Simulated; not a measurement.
The numbers below are computed, except where a source is named.
Species: Am+. Configuration: [Rn] 5f7 7s1 (the NIST ground configuration).

Level of theory: Dirac Kohn-Sham, relativistic LDA (MacDonald-Vosko exchange, VWN5 correlation), spin-unpolarised, spherical densities, finite nucleus; open shells fill j = l - 1/2 first; Fermi nuclear charge, rms radius 5.9048 fm (a radial shooting solver on a logarithmic mesh with Libxc functionals).

Energy parts (hartree):
part                       energy
total                 -30404.8435
kinetic                37654.5878
electron-nucleus      -78933.4255
Hartree                11289.9579
exchange-correlation    -415.9637

Orbitals (lengths in bohr, moments of r in powers of bohr; r(max) is where P^2 peaks):
| orbital | occ. | eigenvalue (hartree) | r(max) | <r> |
|---|---|---|---|---|
| 1s1/2 | 2 | -4559.946 | 0.007714 | 0.01309 |
| 2s1/2 | 2 | -863.0914 | 0.04647 | 0.05406 |
| 2p1/2 | 2 | -834.4842 | 0.03285 | 0.04356 |
| 2p3/2 | 4 | -672.0208 | 0.04213 | 0.05415 |
| 3s1/2 | 2 | -220.4158 | 0.1312 | 0.1408 |
| 3p1/2 | 2 | -207.1277 | 0.1211 | 0.1319 |
| 3p3/2 | 4 | -169.3259 | 0.1395 | 0.1509 |
| 3d3/2 | 4 | -148.1154 | 0.1069 | 0.1298 |
| 3d5/2 | 6 | -140.5311 | 0.1117 | 0.1353 |
| 4s1/2 | 2 | -57.29894 | 0.2913 | 0.3050 |
| 4p1/2 | 2 | -51.19610 | 0.2867 | 0.3025 |
| 4p3/2 | 4 | -41.16347 | 0.3221 | 0.3397 |
| 4d3/2 | 4 | -31.39326 | 0.3089 | 0.3347 |
| 4d5/2 | 6 | -29.55554 | 0.3190 | 0.3457 |
| 4f5/2 | 6 | -16.62804 | 0.2686 | 0.3315 |
| 4f7/2 | 8 | -16.13363 | 0.2730 | 0.3368 |
| 5s1/2 | 2 | -13.02843 | 0.5994 | 0.6285 |
| 5p1/2 | 2 | -10.58360 | 0.6141 | 0.6507 |
| 5p3/2 | 4 | -8.09985 | 0.6866 | 0.7306 |
| 5d3/2 | 4 | -4.49945 | 0.7353 | 0.8102 |
| 5d5/2 | 6 | -4.12791 | 0.7589 | 0.8385 |
| 5f5/2 | 6 | -0.34504 | 0.9511 | 1.330 |
| 5f7/2 | 1 | -0.30268 | 0.9713 | 1.386 |
| 6s1/2 | 2 | -2.07390 | 1.272 | 1.395 |
| 6p1/2 | 2 | -1.36583 | 1.385 | 1.563 |
| 6p3/2 | 4 | -0.98065 | 1.595 | 1.826 |
| 7s1/2 | 1 | -0.34011 | 3.255 | 3.702 |

The highest occupied level is 5f7/2 at -8.236 eV. The electron density at the nucleus is 7.738e+06 e/bohr^3.

The calculation behind this took 0.22 s of wall time on one thread (processor not recorded).
